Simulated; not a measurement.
A nudged elastic band was laid between two geometries of FH3OSi + H3P (10 atoms, charge 0, multiplicity 1).

All numbers below come from RKS r2SCAN-D4/6-31G* in the program.

```json
{"movable images": "9", "climbing image": "yes", "spring": "5.0 eV/Å²", "optimiser": "quadratic models (default)", "start path": "through a guess of the saddle point", "force threshold": "0.03 eV/Å", "iteration limit": "60", "end points": "relaxed"}
```

Image 0:

```xyz
10
Properties=species:S:1:pos:R:3
Si -0.119 -0.397 -0.132
H 0.010 -0.635 1.331
O 1.353 -0.333 -0.871
H 1.979 -1.038 -0.658
H -0.784 0.882 -0.454
F -1.006 -1.608 -0.710
P 1.934 2.721 1.462
H 2.427 1.388 1.563
H 1.642 2.579 0.077
H 0.619 2.338 1.854
```

Image 10:

```xyz
10
Properties=species:S:1:pos:R:3
Si 0.453 0.457 -0.556
H -0.175 -0.026 2.862
O 1.783 -0.485 -0.829
H 1.634 -1.312 -1.311
H -0.280 0.752 -1.818
F -0.588 -0.335 0.392
P 1.084 2.349 0.462
H 2.045 1.692 1.283
H 2.033 2.644 -0.560
H 0.069 0.162 3.537
```

Q: What changes between the two ends?

A: Bonds broken: Si1–H2, P7–H10. Bonds formed: Si1–P7, H2–H10. FH3OSi + H3P becomes FH4OPSi + H2.

Q: What energy profile does the band end with?

A: The run converged. The highest image is number 4 of 0 to 10, 59.7 kcal/mol above the first end and 60.7 kcal/mol above the last; the last end lies 1.1 kcal/mol below the first. Neighbouring images differ by up to 1.6 eV, so the band resolves the path poorly. A vibrational analysis at the climbing image gives one clearly imaginary mode, 1174i cm⁻¹: a first-order saddle point. The orbitals stay closed-shell, which can raise the energy where a bond breaks towards radicals; this wasn't checked here.

```tsv
image	path coordinate (Å)	energy (kcal/mol)	Si1–H2 (Å)	P7–H10 (Å)	Si1–P7 (Å)
0	0.00	0.0	1.49	1.43	4.06
1	0.70	0.5	1.49	1.43	3.89
2	1.40	3.9	1.49	1.43	3.53
3	2.10	21.8	1.51	1.49	3.00
4	2.80	59.7	1.70	1.87	2.59
5	3.48	35.3	2.13	2.20	2.34
6	4.15	15.3	2.58	2.42	2.28
7	4.83	4.1	2.96	2.69	2.25
8	5.50	0.0	3.23	3.11	2.24
9	6.17	-1.0	3.49	3.66	2.24
10	6.85	-1.1	3.51	3.91	2.24
```

Q: What is the geometry of the highest image?

A: 
```xyz
10
Properties=species:S:1:pos:R:3:forces:R:3
Si 0.236 0.197 0.040 -0.01 -0.01 0.00
H -0.305 -0.021 1.638 0.00 0.00 0.00
O 1.733 -0.219 -0.534 0.01 0.01 0.00
H 1.711 -1.116 -0.910 0.00 0.00 0.00
H -0.708 1.170 -0.536 0.00 0.00 0.00
F -0.508 -1.236 -0.217 0.00 0.01 0.00
P 1.350 2.240 1.171 0.00 0.01 0.00
H 2.584 1.569 1.395 0.00 0.00 0.00
H 1.666 2.558 -0.178 0.00 0.00 0.00
H 0.297 0.755 1.592 0.00 0.00 0.00
```

The run took 6.5 min on 2 threads of Arm Neoverse V2 (shared host), peak memory 0.14 GiB.
